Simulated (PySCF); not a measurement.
Cost against size for one kind of job: PySCF, PBE0-D3(BJ)/def2-SVP geometry optimisation, gas phase; work: geometry optimisation from a GFN2-xTB start. Hardware: x86-64 server, one thread, shared host. Other jobs ran on the host; a repeat could differ by tens of per cent or more.

```csv
species (SMILES),atoms,electrons,basis functions,SCF cycles,gradient evaluations,wall time
BN[SiH3],9,32,76,30,5,9.7 s
[SiH3]O[C@H]1C=N1,10,46,99,42,6,28 s
N#[C][Ag]<-[P](F)(F)F,7,102,119,58,8,37 s
[CH]1CC=CCC1 (doublet state),15,45,129,58,8,66 s
CC[BH-]1[NH2+][BH2-][NH2+]1,18,48,144,23,4,29 s
CC#Cc1cccs1,14,64,146,35,5,?
S[C@@H]1CC[AsH]C1,15,82,151,24,4,41 s
FC(F)(F)[C@@H]1C[O][Ge@H]([PH2])[O]1,16,114,192,73,11,4.9 min
COC(=O)[C@@H]1CC=CCC1,22,76,200,44,6,2.0 min
```

**Question.** Estimate the withheld figures.

**Answer.** `CC#Cc1cccs1`: 54 s.

**Question.** With all rows, how does the wall time grow with the number of basis functions N?

**Answer.** A straight line through log(time) against log(N) has slope 2.8 between N = 76 and 200, and the rows scatter about it by a factor of about 1.6 (standard error of the fit). This is a fit to these rows, whose iteration counts differ, not the method's formal scaling.

**Question.** Which species took longest, and how many times the shortest run?

**Answer.** `FC(F)(F)[C@@H]1C[O][Ge@H]([PH2])[O]1`, at 4.9 min: about 30 times the shortest (9.7 s).
